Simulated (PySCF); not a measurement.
Input for PySCF:
```python
from pyscf import gto, scf, mcscf
import numpy

mol = gto.M(
    atom='''
B    -0.433393    0.476258    0.028906
N    -1.284484   -0.528159   -0.443796
C    -2.693160   -0.340229   -0.721094
C    -0.866767   -1.886539   -0.717148
H    -2.903772   -0.558819   -1.772933
H    -3.293488   -1.014861   -0.102239
H    -3.000089    0.682900   -0.513412
H    -1.430866   -2.589755   -0.096779
H    -1.040792   -2.133295   -1.769005
H     0.194279   -2.006722   -0.502447
O    -0.772052    1.755564    0.299115
H    -1.676647    2.033148    0.163874
Se    1.473417    0.139583    0.381800
H     1.749535    1.473487    0.810319
''',
    basis='sto-3g',
    charge=0,
    spin=0,
    verbose=3,
)

mf = scf.RHF(mol)
mf.kernel()
mc = mcscf.CASSCF(mf, 6, 6)
mc.fix_spin_(ss=0.0)
mc.kernel()
occ = numpy.linalg.eigvalsh(mc.fcisolver.make_rdm1(mc.ci, mc.ncas, mc.nelecas))[::-1]
ss = mc.fcisolver.spin_square(mc.ci, mc.ncas, mc.nelecas)[0]
print('natural occupations', occ.round(4), ' <S^2>', round(ss, 4))
```

Q: What SCF-reference Mulliken (on the basis functions themselves) charges in atom order does CASSCF(6,6)/STO-3G (PySCF) give?

A: B1 0.42, N2 -0.37, C3 -0.08, C4 -0.08, H5 0.07, H6 0.07, H7 0.06, H8 0.06, H9 0.06, H10 0.08, O11 -0.39, H12 0.21, Se13 -0.10, H14 -0.01

Q: Estimate the natural occupations of the active orbitals that CASSCF(6,6)/STO-3G returns for this input.

A: 1.98, 1.98, 1.98, 0.02, 0.02, 0.02

Q: Estimate the nuclear repulsion energy that CASSCF(6,6)/STO-3G returns for this input.

A: 415.8525 Eh

Q: Give the number of basis functions at the level CASSCF(6,6)/STO-3G.

A: 51

Q: Predict the SCF-reference HOMO energy from CASSCF(6,6)/STO-3G.

A: -6.70 eV

Q: What SCF-reference dipole moment does CASSCF(6,6)/STO-3G give?

A: 3.35 D

Q: Roughly what does it cost on one core?

A: roughly 11 core-seconds.
